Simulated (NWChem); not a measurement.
Molecule: CH5AlAsF; SMILES [CH3][Al]([AsH2])[F]

```xyz
9

Al    -0.0495     1.0775     0.0348
As     0.0266    -1.3464    -0.0542
H     -0.9820    -1.4340     1.0863
H      1.2223    -1.3606     0.8951
F     -1.5842     1.7448     0.0718
C      1.4583     2.3034    -0.0189
H      1.3158     3.0613    -0.8070
H      2.4199     1.7973    -0.1953
H      1.5362     2.8492     0.9370
```
Atoms are numbered in this order, from 1.

Results from NWChem. Pople sets run with spherical d functions. Geometry: optimised at PBE0/def2-SVP. Vzz is the largest principal value of the second derivative of the potential at the nucleus (NWChem prints the opposite sign); η is the asymmetry. Non-relativistic.

```
level                Vzz Al1 (a.u.)  η Al1  Vzz As2 (a.u.)  η As2
-------------------  --------------  -----  --------------  -----
CAM-B3LYP/def2-SVP            0.953   0.40          -1.804   0.89
CAM-B3LYP/def2-TZVP           1.201   0.43          -1.900   0.86
B3LYP/6-31G*                  0.874   0.38          -1.551   0.87
B3LYP/cc-pVTZ                 1.207   0.40               …   0.88
```

### Question
Complete the blanks.

### Answer

- B3LYP/cc-pVTZ, Vzz As2 (a.u.): -1.641
